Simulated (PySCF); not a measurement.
Several orderings of computed values.

Each SMILES stands for a single optimised conformer of the isolated species, non-relativistic unless stated; the electronic structure was computed with PySCF and density fitting.

The conformers computed, where there is a choice (atom-mapped SMILES and torsion angles):
- `[C-:1]#[N+:2][CH2:3][CH2:4][CH3:5]`: N2–C3–C4–C5 -66°
- `[CH3:1][CH2:2][c:3]1[cH:4][cH:5][p:6][c:7]([CH3:8])[p:9]1`: C1–C2–C3–C4 -85°
- `[CH3:1]/[N:2]=[CH:3]/[CH2:4][CH:5]=[C:6]=[O:7]`: N2–C3–C4–C5 -117°, C3–C4–C5–C6 -100°
- `[O:1]=[CH:2][C:3](=[O:4])[SiH2:5][SiH2:6][PH2:7]`: O1–C2–C3–O4 -133°, C2–C3–Si5–Si6 -57°, C3–Si5–Si6–P7 -148°, H–P7–Si6–Si5 45°, H–P7–Si6–Si5 -48°
- `[CH3:1][S:2][C@:3]([F:4])([SiH3:5])[SiH2:6][SiH3:7]`: C1–S2–C3–F4 60°, S2–C3–Si6–Si7 -58°
- `[CH3:1][S:2][c:3]1[cH:4][n:5]([CH3:6])[n:7][n:8]1`: C1–S2–C3–C4 179°

(1) Rank by smallest rotational constant, highest first (GFN2-xTB).
A. `Cc1cc(C#N)ccp1`
B. `[C-]#[N+]CCC`
C. `[pH]1[pH][pH][pH][pH]1`
D. `Cc1pc(ccp1)CC`

(2) Give the two extremes of that set in cm⁻¹.

(3) Rank by lowest triplet excitation (Tamm–Dancoff), highest first (TDA B3LYP/def2-SVPD at GFN2-xTB geometries).
A. `C/N=C/CC=C=O`
B. `CS[C@](F)([SiH3])[SiH2][SiH3]`
C. `C([N+]#[C-])CC`
D. `O=CC(=O)[SiH2][SiH2]P`

(4) Rank by HOMO energy, lowest first (B3LYP/def2-SVPD at GFN2-xTB geometries).
A. `C#Cc1nccpc1C`
B. `CSc1cn(C)nn1`
C. `O=CC(=O)[SiH2][SiH2]P`
D. `P1PPPP1`
E. `[C-]#[N+]CCC`
F. `Cc1cc(C#N)ccp1`

(5) Give the two extremes of that set in hartree.

(6) Rank by lowest singlet excitation, highest first (TDDFT B3LYP/def2-SVPD at GFN2-xTB geometries).
A. `CS[C@](F)([SiH3])[SiH2][SiH3]`
B. `C/N=C/CC=C=O`
C. `O=CC(=O)[SiH2][SiH2]P`
D. `C#Cc1nccpc1C`

(7) Rank by HOMO–LUMO gap, lowest first (B3LYP/def2-SVPD at GFN2-xTB geometries).
A. `CS[C@](F)([SiH3])[SiH2][SiH3]`
B. `O=CC(=O)[SiH2][SiH2]P`
C. `Cc1cc(C#N)ccp1`
D. `[C-]#[N+]CCC`
E. `C#Cc1nccpc1C`
F. `CSc1cn(C)nn1`
G. `[pH]1[pH][pH][pH][pH]1`

(8) Rank by electronic spatial extent ⟨r²⟩ about the centre of nuclear charge, highest first (B3LYP/def2-SVPD at GFN2-xTB geometries).
A. `C/N=C/CC=C=O`
B. `P1PPPP1`
C. `Cc1ccpc(C#N)c1`
D. `Cc1cc(C#N)ccp1`
E. `C#Cc1nccpc1C`

(9) Give the two extremes of that set in Å².

Answers

(1) B (2.905 GHz), C (1.016 GHz), A (0.747 GHz), D (0.654 GHz).

(2) `CCc1ccpc(C)p1`: 0.0218 cm⁻¹; `[C-]#[N+]CCC`: 0.0969 cm⁻¹.

(3) C (5.82 eV), B (4.75 eV), A (3.26 eV), D (1.53 eV).

(4) E (-8.28 eV), F (-7.29 eV), A (-7.18 eV), C (-6.60 eV), D (-6.46 eV), B (-5.89 eV).

(5) `[C-]#[N+]CCC`: -0.304 Eh; `CSc1cn(C)nn1`: -0.217 Eh.

(6) A (5.01 eV), D (3.83 eV), B (3.62 eV), C (2.09 eV).

(7) B (3.21 eV), C (4.70 eV), E (4.85 eV), G (5.24 eV), F (5.43 eV), A (5.95 eV), D (8.37 eV).

(8) D (1444 bohr²), C (1415 bohr²), E (1307 bohr²), A (1166 bohr²), B (1129 bohr²).

(9) `[pH]1[pH][pH][pH][pH]1`: 316 Å²; `Cc1cc(C#N)ccp1`: 404 Å².

Cost: 10 timed runs behind this (inputs of 10 to 19 atoms) needed 18 s to 1.8 min of wall time each (median 42 s), on one thread of various Arm Neoverse and Intel Xeon processors (where recorded). Some hosts were shared with other jobs, which can slow a run.
